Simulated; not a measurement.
Values are calculated unless marked as measured or tabulated.
Species: Ar3+. Configuration: [Ne] 3s2 3p3.

Code: a radial shooting solver on a logarithmic mesh with Libxc functionals. Model: scalar-relativistic Kohn-Sham, r2SCAN, spin-polarised, spherical densities, finite nucleus; open shells are filled with parallel spins first; meta-GGA in the generalised Kohn-Sham scheme; Fermi nuclear charge, rms radius 3.4274 fm.

Energy parts (hartree):
| part | energy |
|---|---|
| total | -526.31947 |
| kinetic | 529.20100 |
| electron-nucleus | -1230.57777 |
| Hartree | 204.79151 |
| exchange-correlation | -29.73421 |

Orbitals (lengths in bohr, moments of r in powers of bohr; r(max) is where P^2 peaks):
orbital  occ.  eigenvalue (hartree)   <1/r>      <r>     <r^2>   r(max)
1s up       1             -117.0775   17.69  0.08574  0.009895  0.05608
1s down     1             -117.0374   17.70  0.08571  0.009888  0.05607
2s up       1             -12.88825   3.577   0.4118    0.2013   0.3375
2s down     1             -12.86704   3.572   0.4118    0.2010   0.3380
2p up       3             -10.35691   3.465   0.3750    0.1747   0.2804
2p down     3             -10.31283   3.460   0.3751    0.1745   0.2811
3s up       1              -2.53468   1.073    1.288     1.896    1.132
3s down     1              -2.30204   1.061    1.305     1.951    1.133
3p up       3              -1.92574  0.9740    1.385     2.219    1.196
3p down     0              -1.70615  0.9588    1.411     2.310    1.201

The highest occupied level is 3p up at -52.402 eV. The spin density at the nucleus is 0.2524 e/bohr^3 (1s -0.8816, 2s 0.6930, 3s 0.4410). The density falls to 0.001 e/bohr^3 at r = 2.95 bohr.

The run behind this took 0.11 s (wall time) on one thread (processor not recorded).
